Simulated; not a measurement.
Results at the PBE0-D4/def2-TZVP geometry: LUMO energy (PBE/def2-TZVPP) -1.42 eV; LUMO energy (PBE0/def2-TZVPP) -0.62 eV; size of the dipole moment (ωB97M-V/def2-TZVPP) 0.30 D.

Task: Which molecule gave them?
A. `[GeH3][CH]1[SiH2][SiH2]1`
B. `C[Se][SiH](O)F`
C. `[CH3][GeH]1[SiH2][SiH2]1`
D. `[SiH3][SiH]1[CH2][GeH2]1`

Result: D. The others give `[GeH3][CH]1[SiH2][SiH2]1`: -1.11, -0.29, 0.59; `C[Se][SiH](O)F`: -1.12, -0.24, 2.29; `[CH3][GeH]1[SiH2][SiH2]1`: -1.62, -0.81, 0.94.

Wall-clock times of runs on species here: PBE0-D4/def2-TZVP relaxation (4 runs), 17 to 55 s each. They ran on 4 threads of various Arm Neoverse and Intel Xeon processors. Shared hosts; development build.
